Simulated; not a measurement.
Question: The table gives one normalised radial function P(r) = r R(r) of Rn+ in [Hg] 6p5 (r in bohr). Calculated with a radial shooting solver on a logarithmic mesh with Libxc functionals: scalar-relativistic Kohn-Sham, PBEsol, spin-polarised, spherical densities, finite nucleus; open shells are filled with parallel spins first (spin-orbit coupling, left out, can overturn this in heavy ions); Fermi nuclear charge, rms radius 5.6915 fm.

r	P
0.001941	0.0038
0.002631	0.0062
0.003565	0.0101
0.004793	0.0159
0.006496	0.0252
0.008734	0.0385
0.01184	0.0574
0.01591	0.0806
0.02157	0.1057
0.02923	0.1223
0.0393	0.1141
0.05326	0.0617
0.07161	-0.0351
0.09705	-0.1411
0.1315	-0.1629
0.1768	-0.0341
0.2397	0.1765
0.3222	0.2323
0.4367	-0.0020
0.5918	-0.3175
0.7957	-0.3279
1.078	0.0647
1.45	0.5356
1.965	0.7542
2.642	0.6373
3.58	0.3560
4.852	0.1293
6.524	0.0291

Which n and l does it have? It may be an empty orbital.

Answer: n = 6, l = 1: the number of nodes gives n - l - 1 = 4, the rise at small r (about r^(l+1), flatter next to the nucleus through relativity) gives l, and the extent must fit the shell. The curve is that of 6p down; the table hardly tells the two spins apart. 6p down: eigenvalue -15.644 eV, 4 radial nodes at r = 0.0651, 0.186, 0.436, 1.04 bohr, <r> = 2.35 bohr, 90 % of the charge inside 3.44 bohr.

Timing: the calculation behind this took 0.34 s of wall time on one thread (processor not recorded).
